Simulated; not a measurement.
Pa4+, 87 electrons, occupied as [Rn] 5f1. Calculated with a radial shooting solver on a logarithmic mesh with Libxc functionals: non-relativistic Kohn-Sham, LDA (Slater exchange, Perdew-Zunger correlation), spin-polarised, spherical densities, point nucleus; open shells are filled with parallel spins first (spin-orbit coupling, left out, can overturn this in heavy ions); relativity is left out, which matters for an element this heavy.

Local quantities along the radius. ELF = 1/(1 + alpha^2) is the electron localisation function; alpha = (tau - tau_W)/tau_unif compares the Pauli kinetic energy density with that of the uniform gas (summed over spins).

```
   r/bohr * ELF (the largest magnitude, 0.999, reaches the edge; | marks zero)
0.0005527 |                                                      *
0.0007431 |                                                      *
0.0009912 |                                                      *
 0.001333 |                                                      *
 0.001792 |                                                      *
  0.00239 |                                                      *
 0.003213 |                                                      *
 0.004319 |                                                      *
 0.005807 |                                                      *
 0.007746 |                                                     *
  0.01041 |                                                   *
    0.014 |                                          *
  0.01867 |                         *
  0.02511 |                 *
  0.03376 |                           *
  0.04502 |                                      *
  0.06053 |                                 *
  0.08138 |                    *
   0.1094 |                            *
   0.1459 |                                    *
   0.1962 |                    *
   0.2638 |                          *
   0.3518 |                                       *
    0.473 |                     *
    0.636 |                      *
   0.8482 |                                      *
     1.14 |                  *
    1.533 |                          *
    2.061 |                                          *
    2.749 |                              *
    3.696 |  *
     4.97 *
```

On this mesh the ELF has minima near r = 0.025, 0.081, 0.23, 0.55, 1.3 bohr, which separate the shells, and maxima near 0.045 (0.70), 0.15 (0.67), 0.35 (0.73), 0.85 (0.70), 2.1 (0.79).

The calculation behind this needed 0.3 s of wall time on one thread (processor not recorded).
